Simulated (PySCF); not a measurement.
Mean polarisability (bohr³) of eight silicon and germanium compounds: PBE beside HF, computed with PySCF for isolated molecules in the bases named; differences from unrounded values. The eight are the first of their class met in an unordered collection, after screening for sound electronic states; none was chosen by its value. Each molecule has one DFT geometry for both levels.

```json
[
 {"molecule": "Se(SeH)(OSiH3) (H4OSe2Si), SMILES [SiH3]O[Se][SeH]", "basis": "def2-TZVP", "HF": "77.1"},
 {"molecule": "C2H10O2Si2, SMILES C[C@H](O)[SiH2]O[SiH3]", "basis": "def2-TZVP", "HF": "75.4"},
 {"molecule": "C₃H₆OSi, SMILES C#C[Si@@H](C)O", "basis": "def2-TZVP", "HF": "57.2"},
 {"molecule": "ClFH5NSi2, SMILES N[Si@@H](Cl)[SiH2]F", "basis": "def2-TZVP", "HF": "64.7"},
 {"molecule": "C2H7ClFNSi, SMILES CC[Si@](N)(F)Cl", "basis": "def2-TZVP", "HF": "61.1"},
 {"molecule": "C₂H₈N₂Si₂, SMILES [Si@@H]1([C@H]([SiH3])N=C1)N", "basis": "def2-TZVP", "HF": "80.6"},
 {"molecule": "Cl2FH3Si2, SMILES F[Si]([SiH3])(Cl)Cl", "basis": "def2-TZVP", "HF": "69.1"},
 {"molecule": "C₃H₉NSi₂, SMILES CC1=NC[SiH2][SiH2]1", "basis": "def2-TZVP", "HF": "91.9"}
]
```

Estimate the PBE values and say how PBE differs from HF over the set. (An estimate is asked for; the answer gives what the named calculation found.)


| molecule | PBE | difference |
|---|---|---|
| Se(SeH)(OSiH3) (H4OSe2Si), SMILES [SiH3]O[Se][SeH] | 85.4 | 8.3 |
| C2H10O2Si2, SMILES C[C@H](O)[SiH2]O[SiH3] | 86.5 | 11.1 |
| C₃H₆OSi, SMILES C#C[Si@@H](C)O | 63.5 | 6.3 |
| ClFH5NSi2, SMILES N[Si@@H](Cl)[SiH2]F | 74.3 | 9.6 |
| C2H7ClFNSi, SMILES CC[Si@](N)(F)Cl | 68.8 | 7.7 |
| C₂H₈N₂Si₂, SMILES [Si@@H]1([C@H]([SiH3])N=C1)N | 90.9 | 10.3 |
| Cl2FH3Si2, SMILES F[Si]([SiH3])(Cl)Cl | 78.6 | 9.5 |
| C₃H₉NSi₂, SMILES CC1=NC[SiH2][SiH2]1 | 104.4 | 12.5 |
PBE lies below HF in 0 and above it in 8 of the eight; the mean signed difference is 9.4 and the largest 12.5 bohr³.
